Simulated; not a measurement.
`C=C(C)[AsH2]` and `BC(=C)[AsH2]` differ in one atom or group.

PBE0-D4/def2-TZVP geometries, multiplicity 1.

Scalar relativity is left out up to krypton.

```csv
property,`C=C(C)[AsH2]`
size of the dipole moment (PBE/def2-TZVPP) / D,1.04
HOMO energy (ωB97M-V/def2-TZVPP) / eV,-9.50
size of the dipole moment (ωB97M-V/def2-TZVPP) / D,0.96
LUMO energy (PBE0/def2-TZVPP) / eV,-0.16
LUMO energy (B3LYP/def2-TZVPP) / eV,-0.38
LUMO energy (PBE/def2-TZVPP) / eV,-1.15
```

Problem. What does the change do to each property? (Best estimate.)

Solution. The calculation gave: 
```
                                          property  `BC(=C)[AsH2]`  shift
    size of the dipole moment (PBE/def2-TZVPP) / D            0.99  -0.05
             HOMO energy (ωB97M-V/def2-TZVPP) / eV           -9.39   0.11
size of the dipole moment (ωB97M-V/def2-TZVPP) / D            0.98   0.02
                LUMO energy (PBE0/def2-TZVPP) / eV           -2.25  -2.09
               LUMO energy (B3LYP/def2-TZVPP) / eV           -2.44  -2.06
                 LUMO energy (PBE/def2-TZVPP) / eV           -3.25  -2.10
```

With PBE0 the HOMO rises by 0.08 eV and the LUMO falls by 2.09 eV, so the gap narrows by about 2.17 eV. PBE moves the HOMO by 0.07 eV and ωB97M-V by 0.11 eV. The zero-point energy changes by -45.6 kJ/mol with -3 modes. Dipoles are sizes alone; their direction can turn.

Positive LUMOs are unbound, so they and the gaps depend on the basis.

B3LYP here is the variant with VWN-RPA as its local correlation; programs differ in this.

Wall-clock times of runs on species here (10 to 11 atoms): PBE0-D4/def2-TZVPP single point (2 runs), 1.4 to 4.2 s each; B97M-V/def2-TZVPP single point (2 runs), 3.8 to 11 s each; wB97M-V/def2-TZVPP single point (2 runs), 5 to 15 s each; PBE0-D4/def2-TZVP relaxation (2 runs), 10 to 28 s each; PBE0-D4/def2-TZVP vibrational analysis (2 runs), 69 s to 3.3 min each. They ran on 4 threads (processor not recorded). The program was a development build.
